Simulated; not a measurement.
C11H10ClFeOP⁻, that is FeCpCl(CO)(phosphinine) with one electron more. Charge -1, multiplicity 2. Geometry PBE-D4/def2-SVP, that of the neutral singlet; atoms count from 1.

```tsv
atom	x (Å)	y (Å)	z (Å)
Fe1	1.0875	0.4926	-0.8264
C2	0.3212	-0.7965	-2.2556
C3	1.6999	-0.5014	-2.5171
C4	1.8303	0.9178	-2.7309
C5	0.5198	1.4877	-2.6073
C6	-0.4123	0.4482	-2.3303
H7	-0.0990	-1.7941	-2.0775
H8	2.5165	-1.2343	-2.5443
H9	2.7578	1.4677	-2.9270
H10	0.2913	2.5599	-2.6233
H11	-1.4897	0.5779	-2.1704
Cl12	1.2858	2.5560	0.1663
C13	2.4887	-0.0319	0.0665
O14	3.4397	-0.3881	0.6367
P15	-0.2674	-0.0338	0.7577
C16	-1.5424	-1.2132	0.7611
C17	-2.3392	-1.4600	1.8878
C18	-2.1801	-0.8089	3.1223
C19	-1.1967	0.1734	3.3409
C20	-0.2896	0.6077	2.3696
H21	-1.7314	-1.7774	-0.1655
H22	-3.1370	-2.2162	1.7968
H23	-2.8521	-1.0779	3.9510
H24	-1.1399	0.6389	4.3394
H25	0.4384	1.4060	2.5794
```

The charge -1 doublet is spin-contaminated (final ⟨S²⟩ up to 0.84, 0.75 for a pure state). The highest occupied level of the charge -1 doublet lies above zero (up to 0.35 eV). By energy differences its removal costs 0.51 eV (vertical, to the charge 0 singlet, at PBE0-D4/def2-SVP); self-interaction error and the lack of diffuse functions both raise the level.

(1) Estimate the Mulliken populations from the PBE0/def2-SVP orbitals of the program.

(2) Where does the spin sit?

(3) And the Mayer bond orders between bonded heavy atoms (over 0.3)?

Answers

(1) 
```json
{"atom": "Fe1", "charge (e)": "-0.27", "spin (α − β)": "1.17", "d electrons": "6.72"}
{"atom": "C2", "charge (e)": "-0.07", "spin (α − β)": "0.03", "d electrons": "–"}
{"atom": "C3", "charge (e)": "-0.04", "spin (α − β)": "-0.03", "d electrons": "–"}
{"atom": "C4", "charge (e)": "-0.02", "spin (α − β)": "-0.01", "d electrons": "–"}
{"atom": "C5", "charge (e)": "0.01", "spin (α − β)": "0.06", "d electrons": "–"}
{"atom": "C6", "charge (e)": "-0.04", "spin (α − β)": "-0.01", "d electrons": "–"}
{"atom": "H7", "charge (e)": "0.00", "spin (α − β)": "0.00", "d electrons": "–"}
{"atom": "H8", "charge (e)": "0.01", "spin (α − β)": "0.00", "d electrons": "–"}
{"atom": "H9", "charge (e)": "0.00", "spin (α − β)": "0.00", "d electrons": "–"}
{"atom": "H10", "charge (e)": "0.01", "spin (α − β)": "0.00", "d electrons": "–"}
{"atom": "H11", "charge (e)": "0.00", "spin (α − β)": "0.00", "d electrons": "–"}
{"atom": "Cl12", "charge (e)": "-0.50", "spin (α − β)": "0.06", "d electrons": "–"}
{"atom": "C13", "charge (e)": "0.15", "spin (α − β)": "-0.13", "d electrons": "–"}
{"atom": "O14", "charge (e)": "-0.17", "spin (α − β)": "-0.04", "d electrons": "–"}
{"atom": "P15", "charge (e)": "0.33", "spin (α − β)": "0.00", "d electrons": "–"}
{"atom": "C16", "charge (e)": "-0.23", "spin (α − β)": "-0.05", "d electrons": "–"}
{"atom": "C17", "charge (e)": "0.02", "spin (α − β)": "0.03", "d electrons": "–"}
{"atom": "C18", "charge (e)": "-0.09", "spin (α − β)": "-0.07", "d electrons": "–"}
{"atom": "C19", "charge (e)": "0.02", "spin (α − β)": "0.03", "d electrons": "–"}
{"atom": "C20", "charge (e)": "-0.19", "spin (α − β)": "-0.05", "d electrons": "–"}
{"atom": "H21", "charge (e)": "0.03", "spin (α − β)": "0.00", "d electrons": "–"}
{"atom": "H22", "charge (e)": "-0.01", "spin (α − β)": "0.00", "d electrons": "–"}
{"atom": "H23", "charge (e)": "-0.01", "spin (α − β)": "0.00", "d electrons": "–"}
{"atom": "H24", "charge (e)": "0.00", "spin (α − β)": "0.00", "d electrons": "–"}
{"atom": "H25", "charge (e)": "0.05", "spin (α − β)": "0.00", "d electrons": "–"}
```
Mulliken values and Mayer orders depend strongly on the basis.

(2) Summed by element: Fe 1.17, C -0.20, H 0.01, Cl 0.06, O -0.04, P 0.00, of 1 unpaired in all. Largest on single atoms: Fe1 1.17, C13 -0.13, C18 -0.07.

(3) Fe1–C2 0.44 (2.07 Å); Fe1–C3 0.51 (2.05 Å); Fe1–C4 0.44 (2.09 Å); Fe1–C5 0.38 (2.12 Å); Fe1–C6 0.46 (2.12 Å); Fe1–Cl12 0.62 (2.30 Å); Fe1–C13 1.39 (1.74 Å); Fe1–P15 1.04 (2.15 Å); C2–C3 1.14 (1.43 Å); C2–C6 1.12 (1.45 Å); C3–C4 1.07 (1.44 Å); C4–C5 1.23 (1.43 Å); C5–C6 1.13 (1.42 Å); C13–O14 2.21 (1.16 Å); P15–C16 1.24 (1.74 Å); P15–C20 1.22 (1.74 Å); C16–C17 1.45 (1.40 Å); C17–C18 1.40 (1.40 Å); C18–C19 1.37 (1.41 Å); C19–C20 1.45 (1.40 Å).
